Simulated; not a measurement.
Values are calculated unless marked as measured or tabulated.
Initial-state core-level shifts of the rutherfordium ion Rf3+ when its valence configuration changes from [Rn] 5f14 7s1. Code: a radial shooting solver on a logarithmic mesh with Libxc functionals. Model: Dirac Kohn-Sham, PBE, spin-unpolarised, spherical densities, point nucleus; open shells are shared between the two j in proportion to 2j + 1. Shifts are changes of the shell-averaged eigenvalues in eV (positive: less bound).

[
 {"valence": "5f13 7s2", "1s": "-8.814", "3p": "-9.724", "4d": "-9.606", "5s": "-9.414"},
 {"valence": "5f13 7s1 7p1", "1s": "-10.560", "3p": "-11.430", "4d": "-11.312", "5s": "-11.117"},
 {"valence": "5f14 6d1", "1s": "+1.875", "3p": "+1.963", "4d": "+1.956", "5s": "+1.952"},
 {"valence": "5f13.5 6d0.5 7s1", "1s": "-3.348", "3p": "-3.743", "4d": "-3.695", "5s": "-3.613"},
 {"valence": "5f14 7p1", "1s": "-1.762", "3p": "-1.718", "4d": "-1.720", "5s": "-1.720"},
 {"valence": "5f12 6d2 7s1", "1s": "-13.675", "3p": "-15.387", "4d": "-15.137", "5s": "-14.716"},
 {"valence": "5f13 6d1 7s1", "1s": "-6.744", "3p": "-7.556", "4d": "-7.451", "5s": "-7.272"},
 {"valence": "5f14 6d0.5 7s0.5", "1s": "+0.950", "3p": "+0.994", "4d": "+0.991", "5s": "+0.988"},
 {"valence": "5f13.5 7s1.5", "1s": "-4.348", "3p": "-4.789", "4d": "-4.736", "5s": "-4.650"}
]

Time and hardware: 10 timed runs behind this took 0.21 to 0.24 s of wall time each (median 0.23 s), on one thread (processor not recorded).
